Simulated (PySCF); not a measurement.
HSe, charge -1, singlet, geometry from GFN2-xTB (a state made from the parent by changing its charge) (in this run its highest filled SCF level lies above zero, so its values depend strongly on the basis, on diffuse functions most of all), with bond 2-1 at 1.8 times its length; PySCF with PBE0/pcseg-1.

PySCF was given this input:
```python
from pyscf import gto, scf, dft

mol = gto.M(
    atom='''
Se   -0.000000   -0.000000   -0.039285
H     0.000000    0.000000    2.435674
''',
    basis='pcseg-1',
    charge=-1,
    spin=0,
    verbose=4,
)

mf = dft.RKS(mol)
mf.xc = 'pbe0'
mf.kernel()
mo_i, mo_e, stable_i, stable_e = mf.stability(internal=True, external=True, return_status=True, nroots=6, tol=1e-6)
print('internally stable:', stable_i, ' externally stable:', stable_e)
if not stable_e:
    umf = mf.to_uhf() if not hasattr(mf, 'xc') else mf.to_uks()
    umf.scf_summary = {}
    umf.kernel(umf.make_rdm1(mo_e, umf.mo_occ))
```

The log (banner, timings and long lists left out):

```
PySCF version 2.14.0

[INPUT] verbose = 4
[INPUT] num. atoms = 2
[INPUT] num. electrons = 36
[INPUT] charge = -1
[INPUT] spin (= nelec alpha-beta = 2S) = 0
[INPUT] symmetry False subgroup None
[INPUT] Mole.unit = angstrom
[INPUT] Symbol           X                Y                Z      unit          X                Y                Z       unit  Magmom
[...]
nuclear repulsion = 7.26962554582924
number of shells = 5
number of NR pGTOs = 89
number of NR cGTOs = 32
basis = pcseg-1
ecp = {}

******** <class 'pyscf.dft.rks.RKS'> ********
method = RKS
initial guess = minao
damping factor = 0
level_shift factor = 0
DIIS = <class 'pyscf.scf.diis.CDIIS'>
diis_start_cycle = 1
diis_space = 8
diis_damp = 0
SCF conv_tol = 1e-09
SCF conv_tol_grad = None
SCF max_cycles = 50
direct_scf = True
direct_scf_tol = 1e-13
XC library pyscf.dft.libxc version 7.1.2
    S. Lehtola, C. Steigemann, M. J. T. Oliveira, and M. A. L. Marques,  SoftwareX 7, 1–5 (2018)
XC functionals = pbe0
    C. Adamo and V. Barone,  J. Chem. Phys. 110, 6158 (1999)
    M. Ernzerhof and G. E. Scuseria,  J. Chem. Phys. 110, 5029 (1999)
radial grids:
    Treutler-Ahlrichs [JCP 102, 346 (1995); DOI:10.1063/1.469408] (M4) radial grids

becke partition: Becke, JCP 88, 2547 (1988); DOI:10.1063/1.454033
pruning grids: <function nwchem_prune>
grids dens level: 3
symmetrized grids: False
atomic radii adjust function: <function treutler_atomic_radii_adjust>
small_rho_cutoff = 0
Set gradient conv threshold to 3.16228e-05
Initial guess from minao.
tot grids = 30232
init E= -2400.32445778555
cycle= 1 E= -2401.37483266887  delta_E= -1.05  |g|= 0.493  |ddm|= 1.16
cycle= 2 E= -2401.29043768432  delta_E= 0.0844  |g|= 0.657  |ddm|= 1.94
cycle= 3 E= -2401.51790630776  delta_E= -0.227  |g|= 0.0784  |ddm|= 1.12
cycle= 4 E= -2401.5203894374  delta_E= -0.00248  |g|= 0.0324  |ddm|= 0.132
cycle= 5 E= -2401.52086818846  delta_E= -0.000479  |g|= 0.00468  |ddm|= 0.0417
cycle= 6 E= -2401.52087626383  delta_E= -8.08e-06  |g|= 0.00143  |ddm|= 0.0054
cycle= 7 E= -2401.52087743905  delta_E= -1.18e-06  |g|= 0.000225  |ddm|= 0.00266
cycle= 8 E= -2401.52087747457  delta_E= -3.55e-08  |g|= 3.04e-05  |ddm|= 0.000443
cycle= 9 E= -2401.52087747513  delta_E= -5.67e-10  |g|= 4.4e-07  |ddm|= 4.88e-05
Extra cycle  E= -2401.52087747513  delta_E=    0  |g|= 9.55e-07  |ddm|= 2.31e-06
converged SCF energy = -2401.52087747513
rhf_internal: lowest eigs of H = [0.21539077 0.21539077 1.33852474 1.85302988 2.02179082 2.02179083]
[...]
<class 'pyscf.dft.rks.RKS'> wavefunction is stable in the internal stability analysis
<class 'pyscf.dft.rks.RKS'> wavefunction is stable in the real -> complex stability analysis
<class 'pyscf.dft.rks.RKS'> wavefunction has an RHF/RKS -> UHF/UKS instability
internally stable: True  externally stable: False
[...]

******** <class 'pyscf.dft.uks.UKS'> ********
method = UKS
initial guess = minao
damping factor = 0
level_shift factor = 0
DIIS = <class 'pyscf.scf.diis.CDIIS'>
diis_start_cycle = 1
diis_space = 8
diis_damp = 0
SCF conv_tol = 1e-09
SCF conv_tol_grad = None
SCF max_cycles = 50
direct_scf = True
direct_scf_tol = 1e-13
number electrons alpha = 18  beta = 18
XC library pyscf.dft.libxc version 7.1.2
    S. Lehtola, C. Steigemann, M. J. T. Oliveira, and M. A. L. Marques,  SoftwareX 7, 1–5 (2018)
XC functionals = pbe0
    C. Adamo and V. Barone,  J. Chem. Phys. 110, 6158 (1999)
    M. Ernzerhof and G. E. Scuseria,  J. Chem. Phys. 110, 5029 (1999)
radial grids:
    Treutler-Ahlrichs [JCP 102, 346 (1995); DOI:10.1063/1.469408] (M4) radial grids

becke partition: Becke, JCP 88, 2547 (1988); DOI:10.1063/1.454033
pruning grids: <function nwchem_prune>
grids dens level: 3
symmetrized grids: False
atomic radii adjust function: <function treutler_atomic_radii_adjust>
small_rho_cutoff = 0
Set gradient conv threshold to 3.16228e-05
init E= -2401.42886649297
cycle= 1 E= -2401.43765331843  delta_E= -0.00879  |g|= 0.252  |ddm|=  1.1
cycle= 2 E= -2401.35728524214  delta_E= 0.0804  |g|= 0.38  |ddm|= 1.04
cycle= 3 E= -2401.51935455339  delta_E= -0.162  |g|= 0.0382  |ddm|= 0.63
cycle= 4 E= -2401.52103707753  delta_E= -0.00168  |g|= 0.00932  |ddm|= 0.072
cycle= 5 E= -2401.521118827  delta_E= -8.17e-05  |g|= 0.00194  |ddm|= 0.015
cycle= 6 E= -2401.52113716489  delta_E= -1.83e-05  |g|= 0.0014  |ddm|= 0.00746
cycle= 7 E= -2401.52115294745  delta_E= -1.58e-05  |g|= 0.0015  |ddm|= 0.00674
cycle= 8 E= -2401.5211373622  delta_E= 1.56e-05  |g|= 0.00151  |ddm|= 0.00648
cycle= 9 E= -2401.52096746258  delta_E= 0.00017  |g|= 0.00185  |ddm|= 0.0783
cycle= 10 E= -2401.52087987499  delta_E= 8.76e-05  |g|= 0.000709  |ddm|= 0.0832
cycle= 11 E= -2401.52087911168  delta_E= 7.63e-07  |g|= 0.000705  |ddm|= 0.00338
cycle= 12 E= -2401.52087798835  delta_E= 1.12e-06  |g|= 0.000972  |ddm|= 0.0276
cycle= 13 E= -2401.52087766637  delta_E= 3.22e-07  |g|= 0.000368  |ddm|= 0.00671
cycle= 14 E= -2401.52087747966  delta_E= 1.87e-07  |g|= 5.51e-05  |ddm|= 0.00501
cycle= 15 E= -2401.52087747513  delta_E= 4.53e-09  |g|= 4.09e-06  |ddm|= 0.000855
cycle= 16 E= -2401.52087747514  delta_E= -3.64e-12  |g|= 4.99e-07  |ddm|= 5.74e-05
Extra cycle  E= -2401.52087747513  delta_E= 4.55e-12  |g|= 9.8e-07  |ddm|= 2.52e-06
converged SCF energy = -2401.52087747513  <S^2> = 4.1646331e-10  2S+1 = 1
```
